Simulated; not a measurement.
Results of a calculation; reference values are marked as such.
All-electron atom: Am4+ in [Hg] 5f5 6p5.5 6f0.5 (fractional occupations, a model configuration). Level of theory: Dirac Kohn-Sham, PBEsol, spin-unpolarised, spherical densities, finite nucleus; open shells fill j = l - 1/2 first; Fermi nuclear charge, rms radius 5.9048 fm (a radial shooting solver on a logarithmic mesh with Libxc functionals).

Normalised radial functions P(r) = r R(r) (large component), r in bohr:

| r | 5d3/2 | 5f7/2 | 6f7/2 |
|---|---|---|---|
| 0.0009991 | 0.0001 | 0.0000 | 0.0000 |
| 0.001615 | 0.0003 | 0.0000 | 0.0000 |
| 0.002609 | 0.0007 | 0.0000 | 0.0000 |
| 0.004217 | 0.0022 | 0.0000 | 0.0000 |
| 0.006815 | 0.0066 | 0.0000 | 0.0000 |
| 0.01101 | 0.0202 | 0.0002 | 0.0001 |
| 0.0178 | 0.0594 | 0.0011 | 0.0003 |
| 0.02876 | 0.1582 | 0.0059 | 0.0018 |
| 0.04648 | 0.3459 | 0.0272 | 0.0082 |
| 0.07512 | 0.5183 | 0.1018 | 0.0305 |
| 0.1214 | 0.2772 | 0.2815 | 0.0843 |
| 0.1962 | -0.5062 | 0.4887 | 0.1454 |
| 0.3171 | -0.5569 | 0.3405 | 0.0973 |
| 0.5124 | 0.7686 | -0.3660 | -0.1171 |
| 0.8281 | 1.2491 | -0.9554 | -0.2644 |
| 1.338 | 0.4714 | -0.8162 | -0.0926 |
| 2.163 | 0.0476 | -0.3464 | 0.3115 |
| 3.495 | 0.0008 | -0.0610 | 0.5708 |
| 5.648 | 0.0000 | -0.0027 | 0.3337 |
| 9.128 | 0.0000 | 0.0000 | 0.0404 |

5d3/2: eigenvalue -164.00 eV, 2 radial nodes at r = 0.146, 0.398 bohr, <r> = 0.805 bohr, 90 % of the charge inside 1.17 bohr. 5f7/2 (empty): eigenvalue -46.569 eV, 1 radial node at r = 0.412 bohr, <r> = 1.19 bohr, 90 % of the charge inside 1.86 bohr. 6f7/2 (empty): eigenvalue -16.865 eV, 2 radial nodes at r = 0.406, 1.51 bohr, <r> = 3.94 bohr, 90 % of the charge inside 5.69 bohr.

Run time: the calculation behind this took 0.29 s of wall time on one thread (processor not recorded).
